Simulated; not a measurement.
Reactions of CH$_{10}$BNSi$_{2}$, SMILES `BN([SiH3])[SiH2]C`.

Calculated with an electronic-structure code (gas phase, PBE0-D4/def2-TZVP geometries, no zero-point term in ΔE). CCSD(T)/CBS adds triple-zeta CCSD(T) − MP2 to the extrapolated MP2 energy (def2 sets, frozen cores). This one scheme is used for every species. Functionals use def2-TZVPP. For Br, Ga, Se outer-core shells are correlated without core-valence functions, which leaves a few kJ/mol of doubt a bond. Scalar relativity is left out up to krypton. Each species was taken in one conformer, which may not be the lowest. Close contacts that the SMILES don't draw, and that count in the energies: O···B 1.67 Å in `BC(O)CC`.

```
                                                                    reaction  CCSD(T)/CBS(def2) (eV)
              `BN([SiH3])[SiH2]C` + `NB[SeH]` → `NB[Se][SiH3]` + `BN[SiH2]C`                   -0.18
               `BN([SiH3])[SiH2]C` + `C=CNC` → `BN(C)C=C` + `C[SiH2]N[SiH3]`                       ?
`BN([SiH3])[SiH2]C` + `C[O][GaH][OH]` → `C[O][GaH][O]C` + `BN([SiH3])[SiH3]`                    1.16
           `BN([SiH3])[SiH2]C` + `BC(O)CC` → `BCC(B)O` + `C[SiH2]N(C)[SiH3]`                    1.92
         `BN([SiH3])[SiH2]C` + `CB[SiH3]` → `C[SiH2]B[SiH3]` + `BN(C)[SiH3]`                    1.49
                 `BN([SiH3])[SiH2]C` + `FCBr` → `C[SiH2]C(F)Br` + `BN[SiH3]`                    0.60
      `BN([SiH3])[SiH2]C` + `O[SiH](F)F` → `O[Si](F)(F)[SiH3]` + `BN[SiH2]C`                    0.56
               `BN([SiH3])[SiH2]C` + `CC(N)F` → `BNC(C)F` + `C[SiH2]N[SiH3]`                       ?
```

Task: Fill in the missing values. (An estimate is asked.)

Result: The calculation gave: `BN([SiH3])[SiH2]C` + `C=CNC` → `BN(C)C=C` + `C[SiH2]N[SiH3]`: -0.35 eV; `BN([SiH3])[SiH2]C` + `CC(N)F` → `BNC(C)F` + `C[SiH2]N[SiH3]`: -0.11 eV.

Largest T1 diagnostic: 0.015, for `C[O][GaH][OH]`.

Wall times of runs on species here (5 to 16 atoms): PBE0-D4/def2-TZVPP single point (23 runs), 0.85 to 6.5 s each on 2 to 4 threads, plus one NVIDIA H100 GPU for 2 of the runs; PBE0-D4/def2-TZVP vibrational analysis (18 runs), 14 s to 3.8 min each on 2 to 4 threads, plus one NVIDIA H100 GPU for 4 of the runs. They ran on various AMD EPYC, Arm Neoverse and Intel Xeon processors (where recorded). Some hosts and some GPUs were shared, so the times are rough. The program was a development build.
